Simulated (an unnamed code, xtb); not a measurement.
One start relaxed at several levels (xtb for GFN2-xTB, else the unnamed code in def2-TZVP; correlated levels with the program's default frozen cores; the unnamed code runs restricted): SiF2(OH)2, start shape: trigonal monopyramidal, O at the apex.

```xyz
7

Si    -0.2098    -0.6245    -0.3500
O      0.3645     0.5930     0.9315
H      0.5376     0.2148     1.8078
O     -0.3079     0.7429    -1.6050
H     -0.0579     1.6203    -1.2757
F     -1.6140    -1.0101     0.6457
F      1.2874    -1.5365    -0.1545
```
Charge 0, spin multiplicity 1.

MP2 started from a stationary point reached with PBE0/def2-TZVP. The start has about Cs symmetry, which a relaxation tends to keep; saddle points are then followed down their imaginary modes, and whether a run stops on one can hang on numerical noise. Bonds are judged by distance (1.2 times the sum of covalent radii, 1.32 for bridging hydrogen, 1.5 where pieces are held stiffly; atoms across a flat four-ring of two O, N, S or halogen bridges, and doubly bridged s-block atoms, are not joined).

```csv
level,first stationary point,lowering from it (kcal/mol),final structure,point group,F–Si bonds (Å),O–Si bonds (Å),O–H bonds (Å),lowest mode (cm⁻¹),"rough cost (core-s, shared machine)"
GFN2-xTB,"first-order saddle, 73i cm⁻¹",0.0,"same bonds, tetrahedral",C1,1.586 to 1.595,1.594 to 1.604,0.953 to 0.954,98,-
PBE,"first-order saddle, 143i cm⁻¹",0.2,"same bonds, tetrahedral",C1,1.593 to 1.602,1.627 to 1.635,0.969,153,200
PBE0,"first-order saddle, 127i cm⁻¹",0.1,"same bonds, tetrahedral",C1,1.575 to 1.582,1.609 to 1.617,0.958,146,400
MP2,"first-order saddle, 133i cm⁻¹",0.1,"same bonds, tetrahedral",C1,1.578 to 1.586,1.615 to 1.623,0.962,152,1000 (from a pre-relaxed start)
```
